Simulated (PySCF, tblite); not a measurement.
Isomers of C4H7FO3Si. Computed with GFN2-xTB (tblite): harmonic, unscaled wavenumbers at the GFN2-xTB geometry, gas phase. The method is semi-empirical: single wavenumbers can be off by several per cent or more. Modes of hydrogen on silicon can be 10 to 20 % off. One conformer each.

Electronic energies: PBE0/pcSseg-1 single points on the GFN2-xTB geometries (PySCF, gas phase).

```csv
SMILES,"electronic energy, lowest = 0 (kcal/mol)"
CO[C@H]1OC=C(F)[SiH2]O1,91.2
C[C@@H](F)[Si@H](C=O)OC=O,71.3
C[C@@H](F)[Si@H](C=O)C(=O)O,90.9
O=C(O)[C@@H]1CCO[Si@H]1F,0.0
OCC1=C(O[SiH2]O)[C@H]1F,92.5
O=C[C@@H]1O[C@H](F)OC[SiH2]1,100.7
```

**Question.** How do GFN2-xTB zero-point energies change the relative energies?

**Answer.** 
```json
{"SMILES": "O=C(O)[C@@H]1CCO[Si@H]1F", "ZPE (kcal/mol)": "70.5", "of it from modes above 1550 cm⁻¹": "32.3", "electronic (kcal/mol)": "0.0", "with ZPE, lowest = 0 (kcal/mol)": "0.0", "lowest mode (cm⁻¹)": "45", "rings": "1"}
{"SMILES": "C[C@@H](F)[Si@H](C=O)OC=O", "ZPE (kcal/mol)": "66.4", "of it from modes above 1550 cm⁻¹": "33.5", "electronic (kcal/mol)": "71.3", "with ZPE, lowest = 0 (kcal/mol)": "67.3", "lowest mode (cm⁻¹)": "35", "rings": "0"}
{"SMILES": "C[C@@H](F)[Si@H](C=O)C(=O)O", "ZPE (kcal/mol)": "66.1", "of it from modes above 1550 cm⁻¹": "34.2", "electronic (kcal/mol)": "90.9", "with ZPE, lowest = 0 (kcal/mol)": "86.6", "lowest mode (cm⁻¹)": "26", "rings": "0"}
{"SMILES": "CO[C@H]1OC=C(F)[SiH2]O1", "ZPE (kcal/mol)": "67.5", "of it from modes above 1550 cm⁻¹": "30.2", "electronic (kcal/mol)": "91.2", "with ZPE, lowest = 0 (kcal/mol)": "88.2", "lowest mode (cm⁻¹)": "59", "rings": "1"}
{"SMILES": "OCC1=C(O[SiH2]O)[C@H]1F", "ZPE (kcal/mol)": "65.7", "of it from modes above 1550 cm⁻¹": "31.8", "electronic (kcal/mol)": "92.5", "with ZPE, lowest = 0 (kcal/mol)": "87.8", "lowest mode (cm⁻¹)": "34", "rings": "1"}
{"SMILES": "O=C[C@@H]1O[C@H](F)OC[SiH2]1", "ZPE (kcal/mol)": "66.8", "of it from modes above 1550 cm⁻¹": "30.0", "electronic (kcal/mol)": "100.7", "with ZPE, lowest = 0 (kcal/mol)": "97.0", "lowest mode (cm⁻¹)": "54", "rings": "1"}
```

The zero-point energies span 4.8 kcal/mol, from `OCC1=C(O[SiH2]O)[C@H]1F` to `O=C(O)[C@@H]1CCO[Si@H]1F`. The lowest isomer stays, but the order above it changes.

**Question.** And how do the electronic energies of GFN2-xTB itself compare?

**Answer.** `O=C(O)[C@@H]1CCO[Si@H]1F` 0.0; `C[C@@H](F)[Si@H](C=O)OC=O` 86.0; `C[C@@H](F)[Si@H](C=O)C(=O)O` 120.0; `CO[C@H]1OC=C(F)[SiH2]O1` 55.9; `OCC1=C(O[SiH2]O)[C@H]1F` 67.9; `O=C[C@@H]1O[C@H](F)OC[SiH2]1` 92.9 kcal/mol, lowest = 0. Against the energies above, taken from the same isomer `O=C(O)[C@@H]1CCO[Si@H]1F`, the largest difference is 35.3 kcal/mol.

**Question.** What do entropy and thermal enthalpy add at 298.15 K and 1 bar (rigid rotor, harmonic oscillator, one conformer each)?

**Answer.** 
| SMILES | point group | symmetry number | S (cal/(mol K)) | H − H(0) (kcal/mol) | ZPE + H − H(0) − TS (kcal/mol) |
| --- | --- | --- | --- | --- | --- |
| O=C(O)[C@@H]1CCO[Si@H]1F | C1 | 1 | 97.0 | 6.53 | 48.1 |
| C[C@@H](F)[Si@H](C=O)OC=O | C1 | 1 | 111.3 | 8.06 | 41.3 |
| C[C@@H](F)[Si@H](C=O)C(=O)O | C1 | 1 | 113.0 | 8.13 | 40.6 |
| CO[C@H]1OC=C(F)[SiH2]O1 | C1 | 1 | 95.8 | 6.64 | 45.6 |
| OCC1=C(O[SiH2]O)[C@H]1F | C1 | 1 | 104.9 | 7.47 | 41.9 |
| O=C[C@@H]1O[C@H](F)OC[SiH2]1 | C1 | 1 | 95.4 | 6.53 | 44.8 |

Wall times with 16 atoms in the input: PBE0/pcSseg-1 NMR shielding in PySCF (6 runs), 34 to 63 s each. They ran on one thread of various Arm Neoverse processors. The times give a sense of scale. The hosts were shared with other jobs.
